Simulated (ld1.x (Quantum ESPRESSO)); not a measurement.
What one change does to a pseudopotential (neptunium (Np), TM)

ld1.x (Quantum ESPRESSO) 7.5 input, shortened:

```
&input
   title='Np', zed=93., rel=1, dft='PBE', iswitch=3,
   config='[Rn] 5f4 6d1 7s0 7p0'
 /
 &inputp
   pseudotype=2, tm=.true., lloc=0,
   nlcc=.false.
 /
4
6P  2  1   6.00   0.00  2.75  2.75  0.0
6D  3  2   1.00   0.00  2.40  2.40  0.0
5F  4  3   4.00   0.00  1.10  1.10  0.0
6S  1  0   2.00   0.00  2.00  2.00  0.0
 &test
   configts(1)='5f4 6s2 6p6 6d1 7s0 7p0'
 /
```

Change: wave 5f (bound): rc 1.10 bohr becomes 5f (bound): rc 1.42 bohr.

Cutoffs: the cutoffs (Ry, on a coarse ladder) from which the occupation-weighted sum of valence levels, in a spherical-Bessel basis at the reference potential, stays within 10 and 1 mRy of its value at 400 Ry; they do not see the model core or the augmentation charge, which bear on the density cutoff. Errors are all-electron minus pseudo energies relative to the spin-unpolarised reference configuration.

Q: Predict the effect on cutoff, ghosts and configuration errors.

A: The potential gets softer (160 Ry and 180 Ry → 110 Ry and 140 Ry); the errors of the 7 common tests hardly move; neither file shows a bound ghost. A larger radius leaves more room for a smooth pseudo-wave, so fewer plane waves are needed.

| quantity | base | changed |
| --- | --- | --- |
| cutoff, loose | 160 Ry | 110 Ry |
| cutoff, tight | 180 Ry | 140 Ry |
| loose cutoff by channel (10 mRy a level) | p 10 Ry, d 8 Ry, f 140 Ry, s 35 Ry | p 10 Ry, d 8 Ry, f 100 Ry, s 35 Ry |
| bound ghosts | none | none |
| error for 5f4 6s2 6p6 6d1 7s2 7p0, meV [ΔE -19.07 eV] | +1062 | +1063 |
| error for 5f4 6s2 6p6 6d1 7s1 7p0, meV [ΔE -12.25 eV] | +685 | +686 |
| error for 5f4 6s2 6p6 6d0 7s0 7p0, meV [ΔE 18.35 eV] | -11 | -11 |
| error for 5f4 6s2 6p6 6d1 7s0 7p2, meV [ΔE -12.31 eV] | +166 | +166 |
| error for 5f3 6s2 6p6 6d0 7s0 7p0, meV [ΔE 52.55 eV] | +216 | +217 |
| error for 5f4 6s2 6p6 6d0 7s2 7p0, meV [ΔE -13.69 eV] | +1439 | +1440 |
| error for 5f4 6s2 6p6 6d1 7s0 7p1, meV [ΔE -8.13 eV] | +125 | +125 |
| s: phases at 3.00 bohr within 0.05 rad from the reference energy up to (Ry; the scan ends near 5) | -1.8 | -1.8 |
| p: phases at 3.00 bohr within 0.05 rad from the reference energy up to (Ry; the scan ends near 5) | -0.7 | -0.7 |
| d: phases at 3.00 bohr within 0.05 rad from the reference energy up to (Ry; the scan ends near 5) | 1.5 | 1.5 |
| f: phases at 3.00 bohr within 0.05 rad from the reference energy up to (Ry; the scan ends near 5) | 0.5 | 0.5 |

Timing: two timed runs behind this needed 2.6 s of wall time each, on one thread (processor not recorded).
